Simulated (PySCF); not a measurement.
Molecule: `InChI=1S/C5H6F2/c1-5(6,7)4-2-3-4/h2H,3H2,1H3`.

Geometry:
| atom | x (Å) | y (Å) | z (Å) |
| --- | --- | --- | --- |
| C1 | -1.460 | -0.128 | -0.656 |
| C2 | -0.563 | -0.242 | 0.550 |
| F3 | -1.008 | 0.608 | 1.517 |
| F4 | -0.648 | -1.496 | 1.063 |
| C5 | 0.859 | 0.071 | 0.268 |
| C6 | 2.098 | -0.298 | 0.186 |
| C7 | 1.815 | 1.132 | -0.178 |
| H8 | -2.493 | -0.338 | -0.344 |
| H9 | -1.155 | -0.854 | -1.421 |
| H10 | -1.405 | 0.886 | -1.072 |
| H11 | 2.856 | -1.069 | 0.289 |
| H12 | 2.087 | 1.939 | 0.521 |
| H13 | 1.840 | 1.442 | -1.235 |

Geometry PBE0-D3(BJ)/def2-SVP throughout; GIAO in PySCF 2.14.0 with density-fitted response routines, gas phase, one conformer, non-relativistic; equivalent atoms averaged; basis pcSseg-1.

For orientation, BP86 gives these shifts δ (against TMS, CFCl3 at the same level): C2 127.0, C5 123.9, C6 112.0, C1 25.4, C7 13.3, F3/F4 -130.1, H11 6.95, H8/H9/H10 1.69, H12/H13 1.42 ppm.

A run gave: C2 121.5, C5 125.1, C6 115.3, C1 25.0, C7 11.6, F3/F4 -114.2, H11 7.19, H8/H9/H10 1.71, H12/H13 1.45 ppm (shifts δ (against TMS, CFCl3 at the same level)).

Which functional was used in that run?
A. BLYP
B. B97-D
C. PBE
D. mPW1PW91

## Answers

D. F3/F4 tells them apart best: mPW1PW91 gives -114.2, PBE gives -129.5, B97-D gives -126.6, BLYP gives -129.2 ppm.

Wall time of the runs with 13 atoms in the input: mPW1PW91/pcSseg-1 NMR shielding, 14 s; B97-D/pcSseg-1 NMR shielding, 18 s; PBE/pcSseg-1 NMR shielding, 18 s; BP86/pcSseg-1 NMR shielding, 18 s; BLYP/pcSseg-1 NMR shielding, 18 s. They ran on one thread of Arm Neoverse V2. This isn't a like-for-like benchmark. The hosts were shared, so the times are rough.
